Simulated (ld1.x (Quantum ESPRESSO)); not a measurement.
## LDA (PZ) TM dataset for C (Z = 6), scalar-relativistic all-electron reference.

ld1.x (Quantum ESPRESSO) 7.5 was run on this input:

```
&input
   title='C', zed=6., rel=1, dft='PZ', iswitch=3,
   config='[He] 2s2 2p2',
   nld=2, rlderiv=2.95, eminld=-3.0, emaxld=5.0, deld=0.02
 /
 &inputp
   pseudotype=2, tm=.true., lloc=-1, rcloc=0.70,
   nlcc=.false.,
   file_pseudopw='C.UPF', file_wfcaegen='ae.wfc', file_wfcncgen='nc.wfc', file_beta='beta', file_chi='chi'
 /
2
2S  1  0   2.00   0.00  0.85  0.85  0.0
2P  2  1   2.00   0.00  2.70  2.70  0.0
 &test
   configts(1)='2s2 2p2'
 /
```

Command:

```bash
ld1.x < C.in > C.out
```

Output (shortened: banner, matrices, multipoles, cross overlaps and the repeated all-electron block are left out):

```
Program LD1 v.7.5
     --------------------------- All-electron run ----------------------------

     C
     scalar relativistic calculation

     atomic number is  6.00
     dft =PZ   lsd =0 sic =0 latt =0  beta=0.20 tr2=1.0E-14
     Exchange-correlation= PZ
                           (   1   1   0   0   0   0   0)
     mesh =1073 r(mesh) = 100.30751 a.u. xmin = -7.00 dx = 0.01250
     1 Ry =  13.60569312 eV, c = 137.03599908

     n l     nl                  e(Ry)          e(Ha)          e(eV)
     1 0     1S 1( 2.00)       -19.9045        -9.9522      -270.8145
     2 0     2S 1( 2.00)        -1.0028        -0.5014       -13.6439
     2 1     2P 1( 2.00)        -0.3984        -0.1992        -5.4201

     final scf error:  4.8E-15 reached in  19 iterations

     Etot =     -74.880852 Ry,     -37.440426 Ha,   -1018.805888 eV

     Ekin =      74.467893 Ry,      37.233946 Ha,    1013.187298 eV
     Encl =    -175.155012 Ry,     -87.577506 Ha,   -2383.105341 eV
     Eh   =      35.264635 Ry,      17.632317 Ha,     479.799801 eV
     Exc  =      -9.458368 Ry,      -4.729184 Ha,    -128.687646 eV

     normalization and overlap integrals

     s(1S/1S) =  1.000000  <r> =   0.2727  <r2> =    0.1008  r(max) =   0.1752
     s(2S/2S) =  1.000000  <r> =   1.5829  <r2> =    3.0397  r(max) =   1.2162
     s(2P/2P) =  1.000000  <r> =   1.7944  <r2> =    4.2270  r(max) =   1.1862

     ------------------------ End of All-electron run ------------------------

     --------------------- Generating NC pseudopotential ---------------------

      Generating local potential from pseudized AE potential:
      Matching radius rcloc =   0.7000

      Local pseudo, rcloc= 0.693 Estimated cut-off energy=    48.74 Ry

      Wfc   2S  rcut= 0.846  Using Troullier-Martins method

      Wfc   2P  rcut= 2.673  Using Troullier-Martins method

     ------------------- End of pseudopotential generation -------------------

     Computing logarithmic derivative in   2.93589
     Computing logarithmic derivative in   2.93589
     Computing the partial wave expansion
     R is outside the sphere for l=    0 j= 0.00
     R is outside the sphere for l=    1 j= 0.00

     ---------------------- Testing the pseudopotential ----------------------

     C
     scalar relativistic calculation

     atomic number is  6.00   valence charge is  4.00
     dft =PZ   lsd =0 sic =0 latt =0  beta=0.20 tr2=1.0E-14
     mesh =1073 r(mesh) = 100.30751 xmin = -7.00 dx = 0.01250

     n l     nl             e AE (Ry)        e PS (Ry)    De AE-PS (Ry)
     1 0     2S   1( 2.00)       -1.00281       -1.00280       -0.00000
     2 1     2P   1( 2.00)       -0.39837       -0.39837        0.00000

     eps = 3.7E-15  iter =  4

     Etot =     -74.880852 Ry,     -37.440426 Ha,   -1018.805888 eV
     Etotps =   -10.551081 Ry,      -5.275540 Ha,    -143.554769 eV

     Ekin =       5.617218 Ry,       2.808609 Ha,      76.426141 eV
     Encl =     -23.339397 Ry,     -11.669698 Ha,    -317.548673 eV
     Ehrt =       8.577123 Ry,       4.288562 Ha,     116.697705 eV
     Ecxc =      -2.710154 Ry,      -1.355077 Ha,     -36.873521 eV
     Epseu=       1.304129 Ry,       0.652065 Ha,      17.743579 eV

     ---------------------- End of pseudopotential test ----------------------
```

Generation and configuration tests took about 2.1 s on one core of a shared server CPU.
